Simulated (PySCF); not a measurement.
Here is a job for PySCF.
```python
from pyscf import gto, scf, cc

mol = gto.Mole()
mol.atom = '''
    C    -0.03747748    1.18530286   -0.11525700
    S    -0.02095352   -0.61772925    0.15157957
    H     1.25160297   -0.85395482   -0.24996242
    H    -1.06827047    1.52354437   -0.03438541
    H     0.54627907    1.64404919    0.67989192
    H     0.37245221    1.44603148   -1.08584758
    H    -0.54194256   -0.98781933   -1.04342765
'''
mol.basis = 'def2-sv(p)'
mol.charge = 1
mol.verbose = 5
mol.build()

mf = scf.RHF(mol)
mf.kernel()

mycc = cc.CCSD(mf)
mycc.diis_space = 10
mycc.kernel()
print('E(CCSD) = %.10f' % mycc.e_tot)
```

Task: Give the T1 diagnostic at the level CCSD/def2-SV(P) (PySCF).

Result: 0.007

Task: Predict the coupled-cluster correlation energy (without the perturbative part) from CCSD/def2-SV(P).

Result: -0.2989 Eh

Task: Estimate the total energy that CCSD/def2-SV(P) returns for this input.

Result: -438.1479 Eh

Task: Predict the SCF-reference HOMO energy from CCSD/def2-SV(P).

Result: -19.79 eV
